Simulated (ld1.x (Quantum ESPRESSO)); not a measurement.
## Plane-wave convergence, ultrasoft potential for Mg

```
Element                 : magnesium (Mg)
Generator               : ld1.x (Quantum ESPRESSO) 7.5
Type                    : ultrasoft
Functional              : PBE
Relativity              : fully relativistic
Frozen core             : [He]
Valence charge          : 10
Reference configuration : 2s2 2p6 3s1.5 3p0.5
Partial waves           : 2s (bound): rcut 1.00, rcutus 1.35 bohr; 3s (bound): rcut 1.00, rcutus 1.35 bohr; 2p (bound): rcut 1.05, rcutus 1.20 bohr; 3p (bound): rcut 1.05, rcutus 1.20 bohr
Local potential         : all-electron potential smoothed inside 1.00 bohr (lloc = -2)
Core correction         : none
Augmentation charge     : PSQ, inside the norm-conserving radii
```

Open shells are filled in proportion to 2j + 1 (rel_dist='average').

The pseudo-atom Hamiltonian at the reference potential is diagonalised in spherical Bessel functions j_l(qr) that vanish at 20 bohr, with q² up to the cutoff. All-electron valence levels (Ry): 2s -5.9471, 3s -0.3837, 2p1/2 -3.5183, 3p1/2 -0.1273, 2p3/2 -3.4971, 3p3/2 -0.1268.

**Question.** How do the lowest levels (Ry) of each channel move with the cutoff, and are there ghosts?

**Answer.**

```tsv
cutoff (Ry)	s #1	s #2	s #3	p1/2 #1	p1/2 #2	p1/2 #3	p3/2 #1	p3/2 #2	p3/2 #3	d #1	d #2	f #1	f #2	Σ f·Δε (mRy)
8	-5.5085	-0.2863	-0.0057	-1.7498	-0.0591	0.0480	-1.7344	-0.0587	0.0482	0.0350	0.1192	0.0928	0.2145	11644.9
18	-5.9138	-0.3302	-0.0114	-3.1404	-0.0964	0.0341	-3.1193	-0.0961	0.0342	0.0350	0.1190	0.0928	0.2145	2429.4
35	-5.9465	-0.3635	-0.0156	-3.4922	-0.1110	0.0301	-3.4710	-0.1108	0.0302	0.0349	0.1190	0.0928	0.2145	196.3
50	-5.9468	-0.3823	-0.0180	-3.5159	-0.1165	0.0288	-3.4947	-0.1162	0.0288	0.0349	0.1190	0.0928	0.2145	22.2
80	-5.9470	-0.3836	-0.0181	-3.5179	-0.1266	0.0264	-3.4967	-0.1261	0.0265	0.0349	0.1190	0.0928	0.2145	3.1
120	-5.9471	-0.3837	-0.0181	-3.5182	-0.1272	0.0262	-3.4970	-0.1267	0.0263	0.0349	0.1190	0.0928	0.2145	0.4
400	-5.9471	-0.3838	-0.0182	-3.5183	-0.1273	0.0262	-3.4971	-0.1268	0.0263	0.0349	0.1190	0.0928	0.2145	0.0
```

Result: no extra level below or beside the all-electron valence levels (s, p1/2, p3/2, d, f tested); 10 mRy is reached at 60 Ry and 1 mRy at 100 Ry.

Test run stopped at test 5 of 7 (negative rho), 2 before it not solved.

Run time: the run behind this took 2.8 s of wall time on one thread (processor not recorded).
